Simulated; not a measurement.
Mulliken charges of `CO[Si](F)(Cl)Cl` from PBE/def2-TZVPP (PBE0-D4/def2-TZVP geometry).

```csv
atom,x (Å),y (Å),z (Å),charge (e)
C1,0.268,-1.147,0.825,-0.144
O2,0.701,-0.244,-0.178,-0.260
Si3,-0.148,0.956,-0.820,0.670
F4,-1.380,0.403,-1.641,-0.242
Cl5,1.054,1.972,-2.073,-0.164
Cl6,-0.909,2.176,0.610,-0.190
H7,1.120,-1.768,1.098,0.115
H8,-0.536,-1.786,0.452,0.112
H9,-0.081,-0.608,1.711,0.102
```

**Question.** By hand: the dipole of these point charges (1 e Å = 4.8032 D).

**Answer.** Σ q r = (0.074, -0.431, 0.351) e Å, of length 0.561 e Å = 2.69 D.

**Question.** How does the dipole of the full density compare? (An estimate is asked.)

**Answer.** Computed: (0.039, -0.277, 0.291) e Å, 1.94 D; the point charges give 1.39 times that, at 7° from its direction.

Point charges leave out the atoms' own dipoles, such as those of lone pairs, and Mulliken's split depends on the basis, so the two needn't agree.

Wall times of runs on this molecule (9 atoms): PBE0-D4/def2-TZVPP single point, 2.4 s; PBE0-D4/def2-TZVP relaxation, 23 s; PBE0-D4/def2-TZVP vibrational analysis, 1.7 min. They ran on 4 threads (processor not recorded). The program was a development build.
